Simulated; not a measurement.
## Energy profile

The step: CH₆AlNO ([CH3][Al]([NH2])[OH]) + H₂ → CH₆AlN ([CH3][AlH][NH2]) + H₂O (still joined by a long Al–O bond); bonds formed: Al1–H6, O2–H5; bonds broken: H5–H6; bonds weakened to dative contacts: Al1–O2 (atoms numbered as in the saddle structure below).

Al1  (-0.119, 0.249, -0.096)
O2  (1.566, 1.086, -0.109)
C3  (-0.168, -1.454, 0.849)
N4  (-1.005, 0.491, -1.611)
H5  (0.827, 1.600, 0.675)
H6  (-0.210, 1.631, 1.025)
H7  (2.331, 0.658, 0.284)
H8  (0.291, -1.390, 1.840)
H9  (0.362, -2.234, 0.292)
H10  (-1.194, -1.808, 0.993)
H11  (-1.700, -0.147, -1.962)
H12  (-0.981, 1.320, -2.181)
(Å)

Electronic energies by CCSD(T) at an estimated basis limit (MP2 extrapolated from triple and quadruple zeta, plus CCSD(T) − MP2 in triple zeta), on PBE0-D4/def2-TZVP structures; CH$_{8}$AlNO, singlet; no counterpoise correction. Basis: def2-TZVPP and def2-QZVPP; cores frozen in the correlated methods. Extrapolation: Hartree–Fock as exp(−7.88 √X), correlation as X^−2.97.

Give the profile in kcal/mol, counted from the separated reactants. (To be estimated.)

The calculation gives:
```csv
point,kcal/mol
"separated: CH$_{6}$AlNO (linked as [CH3][Al]([NH2])[OH]; Al1, O2, C3, N4, H7, H8, H9, H10, H11, H12; singlet) + H$_{2}$ (H5, H6; singlet)",0.00
start structure,-0.80
saddle,28.01
end structure,13.55
"separated: CH$_{6}$AlN (linked as [CH3][AlH][NH2]; Al1, C3, N4, H6, H8, H9, H10, H11, H12; singlet) + H$_{2}$O (O2, H5, H7; singlet)",27.87
```

The T1 diagnostic stays at or below 0.012.

For scale, one of the runs: CCSD(T)/def2-TZVPP, 247 basis functions, launched by `dft run in.yaml --threads 4 --pin off --events-out ev --progress --plain --max-ram 9574MiB`. Time: 100 s of wall clock on 4 CPU threads of an Arm Neoverse V2; the host was shared. Peak host memory: 5.1 GiB.
